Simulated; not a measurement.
All-electron atom: Hs in [Rn] 5f14 6d6 7s2.

Calculated with a radial shooting solver on a logarithmic mesh with Libxc functionals: scalar-relativistic Kohn-Sham, LDA (Slater exchange, Perdew-Wang correlation), spin-polarised, spherical densities, finite nucleus; open shells are filled with parallel spins first (spin-orbit coupling, left out, can overturn this in heavy ions); Fermi nuclear charge, rms radius 5.97 fm (estimated from 0.836 A^(1/3) + 0.57 fm); hard spherical wall at 4 bohr.

Energy parts (eV):
part                       energy
total                 -1156609.17
kinetic                1484875.42
electron-nucleus      -3042810.46
Hartree                 418118.35
exchange-correlation    -16792.48

Orbitals (lengths in bohr, moments of r in powers of bohr; <r^-3> diverges for s and p1/2):
| orbital | occ. | eigenvalue (eV) | <r^2> | <r^-3> | <r> |
|---|---|---|---|---|---|
| 1s up | 1 | -173992.0 | 0.0001600 | - | 0.01052 |
| 1s down | 1 | -173992.0 | 0.0001600 | - | 0.01052 |
| 2s up | 1 | -34784.53 | 0.002337 | - | 0.04411 |
| 2s down | 1 | -34784.42 | 0.002337 | - | 0.04411 |
| 2p up | 3 | -26814.88 | 0.002341 | 97360 | 0.04360 |
| 2p down | 3 | -26814.79 | 0.002341 | 97360 | 0.04360 |
| 3s up | 1 | -9215.086 | 0.01513 | - | 0.1147 |
| 3s down | 1 | -9215.038 | 0.01513 | - | 0.1147 |
| 3p up | 3 | -7076.360 | 0.01765 | 25210 | 0.1232 |
| 3p down | 3 | -7076.311 | 0.01765 | 25210 | 0.1232 |
| 3d up | 5 | -5671.393 | 0.01498 | 2337 | 0.1133 |
| 3d down | 5 | -5671.318 | 0.01498 | 2337 | 0.1133 |
| 4s up | 1 | -2564.801 | 0.06780 | - | 0.2451 |
| 4s down | 1 | -2564.712 | 0.06780 | - | 0.2451 |
| 4p up | 3 | -1871.439 | 0.08408 | 7193 | 0.2722 |
| 4p down | 3 | -1871.353 | 0.08408 | 7193 | 0.2722 |
| 4d up | 5 | -1336.629 | 0.09064 | 625.3 | 0.2809 |
| 4d down | 5 | -1336.530 | 0.09064 | 625.3 | 0.2809 |
| 4f up | 7 | -824.4106 | 0.08292 | 146.4 | 0.2680 |
| 4f down | 7 | -824.3174 | 0.08291 | 146.4 | 0.2680 |
| 5s up | 1 | -630.3198 | 0.2654 | - | 0.4872 |
| 5s down | 1 | -630.1271 | 0.2654 | - | 0.4872 |
| 5p up | 3 | -401.4927 | 0.3520 | 2000 | 0.5600 |
| 5p down | 3 | -401.3098 | 0.3519 | 2000 | 0.5600 |
| 5d up | 5 | -210.4241 | 0.4602 | 150.5 | 0.6371 |
| 5d down | 5 | -210.2173 | 0.4597 | 150.6 | 0.6368 |
| 5f up | 7 | -35.6062 | 0.7665 | 23.25 | 0.8062 |
| 5f down | 7 | -35.1402 | 0.7570 | 23.44 | 0.8020 |
| 6s up | 1 | -97.8988 | 1.181 | - | 1.029 |
| 6s down | 1 | -96.9783 | 1.171 | - | 1.025 |
| 6p up | 3 | -41.1072 | 1.922 | 345.4 | 1.308 |
| 6p down | 3 | -39.5052 | 1.901 | 352.6 | 1.300 |
| 6d up | 5 | 0.4306 | 3.913 | 13.39 | 1.873 |
| 6d down | 1 | 2.4459 | 3.946 | 13.44 | 1.880 |
| 6f up | 0 | 26.6040 | 6.606 | 1.581 | 2.490 |
| 6f down | 0 | 28.2121 | 6.694 | 1.477 | 2.508 |
| 7s up | 1 | -0.9497 | 5.611 | - | 2.278 |
| 7s down | 1 | 0.8270 | 5.675 | - | 2.292 |
| 7p up | 0 | 13.0421 | 6.698 | 98.83 | 2.486 |
| 7p down | 0 | 14.4412 | 6.760 | 95.86 | 2.500 |
| 7d up | 0 | 34.2755 | 6.685 | 14.28 | 2.420 |
| 7d down | 0 | 35.5238 | 6.681 | 14.47 | 2.418 |

The highest occupied level is 6d down at 2.446 eV. Summed over all electrons, <r^2> = 69.53 bohr^2, which gives a Langevin (diamagnetic) susceptibility term of -55.1 x 10^-6 cm^3/mol. The spin density at the nucleus is -52.3 e/bohr^3 (1s -1.0, 2s -5.8, 3s 1.7, 4s 2.3, 5s -0.2, 6s -101.8, 7s 52.6). The density falls to 0.001 e/bohr^3 at r = 3.68 bohr.

Time and hardware: the calculation behind this needed 0.43 s of wall time on one thread (processor not recorded).
